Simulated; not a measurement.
Values are calculated unless marked as measured or tabulated.
Cm89+, 7 electrons, occupied as [He] 2s2 2p3.

Code: a radial shooting solver on a logarithmic mesh with Libxc functionals. Model: Dirac Kohn-Sham, exchange-only PBE, spin-unpolarised, spherical densities, finite nucleus; open shells fill j = l - 1/2 first; Fermi nuclear charge, rms radius 5.8153 fm.

Energy parts (eV):
total: -462046.43
kinetic: 643088.18
electron-nucleus: -1119199.63
Hartree: 18201.51
exchange: -4136.49

Orbitals (lengths in bohr, moments of r in powers of bohr; r(max) is where P^2 peaks):
orbital	occ.	eigenvalue (eV)	r(max)	<r^2>
1s1/2	2	-139580.2	0.007505	0.0002309
2s1/2	2	-34479.35	0.04482	0.003226
2p1/2	2	-33974.07	0.03141	0.002174
2p3/2	1	-28937.51	0.04053	0.003222

The highest occupied level is 2p3/2 at -28938 eV. For comparison, the ionisation energy in NIST's Atomic Spectra Database is 29100 eV (theoretical). In exact Kohn-Sham theory the highest level is minus the ionisation energy, but local and semilocal functionals leave it too shallow, through self-interaction and a potential that decays too fast; potentials with the right tail come closer. The density falls to 0.001 e/bohr^3 at r = 0.23 bohr. The electron density at the nucleus is 8.301e+06 e/bohr^3.

Beside tabulated values, note that spin-unpolarised runs miss the spin-polarisation part of the exchange energy of open shells.

Cost: the run behind this took 0.03 s of wall time on one thread (processor not recorded).
